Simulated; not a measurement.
Problem. The mean radii <r> (bohr) of the occupied orbitals of an atom or ion are listed with their occupations. Method: non-relativistic Kohn-Sham, TPSS, spin-polarised, spherical densities, point nucleus; meta-GGA in the generalised Kohn-Sham scheme; computed with a radial shooting solver on a logarithmic mesh with Libxc functionals.

orbital  occ.      <r>
1s down     1  0.01591
1s up       1  0.01591
2s up       1  0.06621
2s down     1  0.06617
2p up       3  0.05581
2p down     3  0.05577
3s up       1   0.1587
3s down     1   0.1589
3p up       3   0.1498
3p down     3   0.1500
3d up       5   0.1290
3d down     2   0.1292

Name the element and its charge. Open shells, if any, are filled with parallel spins first.

Solution. Z = 95, americium, charge +70: Am70+ in [Ar] 3d7. The 1s radius gives Z: for a bare nucleus <r> = 1.5/Z, 0.01579 bohr for Z = 95, and screening makes it slightly larger (0.01591 here). The occupations add up to 25, and the charge is Z minus that.

Time and hardware: the calculation behind this took 0.1 s (wall time) on one thread (processor not recorded).
